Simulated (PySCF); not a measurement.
# A survey of $^{19}$F NMR shifts

Computed data (PySCF 2.14): shielding tensors at PBE0/pcSseg-1 (GIAO), GFN2-xTB structure. Averaged over atoms made equivalent by symmetry, fast rotation or ring inversion, no solvent model, relativity neglected, one conformer.

Shieldings were converted by a linear fit to measured shifts: $^{19}$F: δ = 146.13 − 0.903σ +14.6 on sp3 carbon (rms 6.0 ppm, 223 shifts, 7.0 ppm with the 5 outliers that the fit left out vs CFCl3, solution or neat liquid). A few per cent of atoms miss by over 2 rms, more outside the fitted compound classes.

Question: Give the $^{19}$F shifts of `CC#C[P@@](=O)(O)C(F)(F)C(F)(F)F`, `O[SiH2]/C(=C\C(F)F)CCF`, `CCC[C@@H](F)CC(F)=C(F)F`, `C=C/C(=C/[S@](C)=O)C(F)(F)F`, `C[C@@H]1[SiH2]C[C@H]1OC(F)(F)F`.

Answer: 
```csv
compound,environment,δ (ppm)
[CH3:1][C:2]#[C:3][P@@:4](=[O:5])([OH:6])[C:7]([F:8])([F:9])[C:10]([F:11])([F:12])[F:13],F11/12/13: fluorine of a CF3 group (×3),-74.1
[CH3:1][C:2]#[C:3][P@@:4](=[O:5])([OH:6])[C:7]([F:8])([F:9])[C:10]([F:11])([F:12])[F:13],F8: fluorine of a CF2 group,-125.0
[CH3:1][C:2]#[C:3][P@@:4](=[O:5])([OH:6])[C:7]([F:8])([F:9])[C:10]([F:11])([F:12])[F:13],F9: fluorine of a CF2 group,-128.8
[OH:1][SiH2:2]/[C:3](=[CH:4]\[CH:5]([F:6])[F:7])[CH2:8][CH2:9][F:10],F6/7: fluorine of a CF2 group (×2),-114.4
[OH:1][SiH2:2]/[C:3](=[CH:4]\[CH:5]([F:6])[F:7])[CH2:8][CH2:9][F:10],F10: fluorine on an sp3 carbon,-209.8
[CH3:1][CH2:2][CH2:3][C@@H:4]([F:5])[CH2:6][C:7]([F:8])=[C:9]([F:10])[F:11],F10: vinylic fluorine,-103.3
[CH3:1][CH2:2][CH2:3][C@@H:4]([F:5])[CH2:6][C:7]([F:8])=[C:9]([F:10])[F:11],F11: vinylic fluorine,-121.1
[CH3:1][CH2:2][CH2:3][C@@H:4]([F:5])[CH2:6][C:7]([F:8])=[C:9]([F:10])[F:11],F8: vinylic fluorine,-183.8
[CH3:1][CH2:2][CH2:3][C@@H:4]([F:5])[CH2:6][C:7]([F:8])=[C:9]([F:10])[F:11],F5: fluorine on an sp3 carbon,-189.3
C=C/C(=C/[S@](C)=O)C(F)(F)F,fluorine of a CF3 group (×3),-58.3
C[C@@H]1[SiH2]C[C@H]1OC(F)(F)F,fluorine of an OCF3 group (×3),-59.0
```

Time and hardware: 5 timed runs behind this (PBE0/pcSseg-1 NMR shielding; inputs of 17 to 21 atoms) took 43 s to 3.3 min of wall time each (median 55 s), on one thread of various Arm Neoverse and Intel Xeon processors (where recorded). Some hosts were shared with other jobs.
